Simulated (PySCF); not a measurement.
This PySCF input asks for the NMR shieldings of `FB(F)OCCC1CC1`, C5H9BF2O; the geometry comes from GFN2-xTB.

```python
import basis_set_exchange as bse
import numpy as np
from pyscf import gto, dft
from pyscf.prop import nmr

atoms = """
F     3.390830    0.355305   -2.110974
B     2.609962    0.034867   -1.094501
F     2.495605   -1.268219   -0.853137
O     2.028089    0.982641   -0.394392
C     1.123256    0.766142    0.683496
C    -0.316426    1.006762    0.224299
C    -0.786678   -0.074772   -0.719910
C    -1.334876   -1.351275   -0.157057
C    -2.249795   -0.376211   -0.833817
H     1.231737   -0.253704    1.066220
H     1.403317    1.483196    1.460391
H    -0.956782    1.029366    1.107338
H    -0.366306    1.981106   -0.266764
H    -0.194406   -0.147834   -1.624446
H    -1.104419   -2.277531   -0.659144
H    -1.399193   -1.444715    0.916751
H    -2.930575    0.192701   -0.219034
H    -2.652099   -0.631508   -1.801734
"""
names = dict.fromkeys(["F", "B", "O", "C", "H"], "pcSseg-1")
basis = {el: gto.basis.parse(bse.get_basis(n, elements=[el], fmt="nwchem")) for el, n in names.items()}
mol = gto.M(atom=atoms, basis=basis, charge=0, verbose=0)
mf = dft.RKS(mol, xc="PBE0")
mf.grids.level = 2
mf.grids.alignment = dft.numint.BLKSIZE   # the property module wants whole blocks of grid points
mf.conv_tol = 1e-9
mf.kernel()

calc = nmr.RKS(mf)   # GIAO
C = mf.mo_coeff
Co = C[:, mf.mo_occ > 0]
resp = mf.gen_response(singlet=True, hermi=2)
def vind(x):   # induced exchange potential for any number of trial vectors
    d = np.einsum("pi,xij,qj->xpq", C, 2 * x.reshape(-1, C.shape[1], Co.shape[1]), Co, optimize=True)
    return np.einsum("xpq,pi,qj->xij", resp(d - d.transpose(0, 2, 1)), C, Co, optimize=True).ravel()
mo1, _ = nmr.rhf.solve_mo1(calc, with_cphf=vind)
sigma = calc.kernel(mo1)
for i, s in enumerate(sigma):   # ppm
    print("%2d %-2s %9.2f" % (i, mol.atom_pure_symbol(i), np.trace(s) / 3))
```

Question: What does it print?

Answer: 
```
 0 F     306.62
 1 B      87.51
 2 F     311.56
 3 O     238.21
 4 C     117.30
 5 C     145.92
 6 C     175.95
 7 C     180.31
 8 C     179.73
 9 H      27.28
10 H      27.51
11 H      31.42
12 H      29.25
13 H      31.01
14 H      31.17
15 H      31.75
16 H      31.56
17 H      31.03
```

These numbers come from an equivalent density-fitted implementation of the same equations, which agrees with the script to about 0.01 ppm for H and up to a few tenths of a ppm for heavy atoms, so last digits may differ.

Size and cost of the density-fitted run: 198 basis functions, 43 s wall time on 1 thread of an Arm Neoverse V1, shared host; peak memory 0.86 GiB.
